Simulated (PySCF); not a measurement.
CH4Si, charge +1, doublet, geometry from GFN2-xTB (a state made from the parent by changing its charge; the spin is typed, not shown lowest); DF-MP2/def2-SVP in PySCF.

This input is right and runs as meant.

Input for PySCF:
```python
from pyscf import gto, scf, mp

mol = gto.Mole()
mol.atom = '''
    C    -1.227706   -0.073850   -0.030003
    Si    0.596173    0.035862    0.014569
    H    -1.874065    0.777805    0.162899
    H    -1.757220   -0.996238   -0.251641
    H     1.395171   -1.160051    0.235060
    H     1.255923    1.319522   -0.170272
'''
mol.basis = 'def2-svp'
mol.charge = 1
mol.spin = 1
mol.verbose = 4
mol.build()

mf = scf.UHF(mol)
mf = mf.density_fit(auxbasis='def2-universal-jkfit')
mf.kernel()

pt = mp.MP2(mf, frozen=6)
pt.kernel()
print('E(MP2) = %.10f' % pt.e_tot)
```

It converges to -328.86440 Eh.

Edit:
```diff
-pt = mp.MP2(mf, frozen=6)
+pt = mf.MP2(frozen=6)
 pt.kernel()
```

**Question.** What does the program do after this edit?

**Answer.** frozen was passed through mf.MP2(...) on a density-fitted mean field. The run ends without an error, but with the wrong result: -328.87604 Eh against -328.86440 Eh for the correct input (-7.31 kcal/mol). Signs: MP2 correlation energy -0.2045 Eh in place of -0.1928 Eh.

Edit:
```diff
-pt = mp.MP2(mf, frozen=6)
+pt = mp.MP2(mf)
 pt.kernel()
```

**Question.** What happens when this is run?

**Answer.** frozen was left out, so core electrons are correlated in a valence basis. The run ends without an error, but with the wrong result: -328.87604 Eh against -328.86440 Eh for the correct input (-7.31 kcal/mol). Signs: MP2 correlation energy -0.2045 Eh in place of -0.1928 Eh.

Edit:
```diff
-pt = mp.MP2(mf, frozen=6)
+pt = mp.MP2(mf, frozen=[1, 2, 3, 4, 5, 6])
 pt.kernel()
```

**Question.** Predict the outcome of the edited job.

**Answer.** The frozen orbitals were listed from 1, but PySCF counts from 0. The run ends without an error, but with the wrong result: -328.81337 Eh against -328.86440 Eh for the correct input (32.02 kcal/mol). Signs: MP2 correlation energy -0.1418 Eh in place of -0.1928 Eh.

Edit:
```diff
 pt.kernel()
-print('E(MP2) = %.10f' % pt.e_tot)
+print('E(MP2) = %.10f' % pt.e_corr)
```

**Question.** Predict the outcome of the edited job.

**Answer.** pt.e_corr was printed as the total energy. The run ends without an error and prints the correlation energy, -0.19281 Eh, under the name of the total, which is -328.86440 Eh.
